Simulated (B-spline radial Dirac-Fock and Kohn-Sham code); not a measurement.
Level of theory: Dirac-Fock energy differences between relaxed states, corrected for Breit and QED terms; a radial atomic solver. Free atoms and ions in their tabulated ground configurations, energies from the vacuum level.

**Question.** Order these levels by binding energy, lowest first.
A. Xe³⁺ 5s
B. Nb²⁺ 4p1/2
C. Os⁶⁺ 5d
D. Bi⁴⁺ 6s
E. Ta⁵⁺ 4f7/2
F. Ce³⁺ 5p3/2

**Answer.** F (50.11 eV), D (54.18 eV), A (55.56 eV), B (60.52 eV), C (83.90 eV), E (90.76 eV).

**Question.** Order these levels by binding energy, lowest first.
A. Cm⁺ 4d5/2
B. Re⁴⁺ 4s
C. F⁵⁺ 1s
D. Co⁷⁺ 2p1/2
E. Am²⁺ 4p3/2
F. Sg³⁺ 4f7/2

**Answer.** B (689.3 eV), F (798.3 eV), C (868.3 eV), A (888.3 eV), D (974.2 eV), E (1189.0 eV).

**Question.** Order these levels by binding energy, lowest first.
A. Eu⁶⁺ 4d3/2
B. Bk³⁺ 5p3/2
C. Hs⁴⁺ 5d3/2
D. Rb³⁺ 3d5/2
E. Sr⁵⁺ 3d3/2
F. Ga³⁺ 3p3/2

**Answer.** F (150.4 eV), D (153.8 eV), E (212.3 eV), A (240.0 eV), B (286.1 eV), C (297.7 eV).

Values without a named source are computed, but for edge energies of neutral atoms, which are taken from tables.
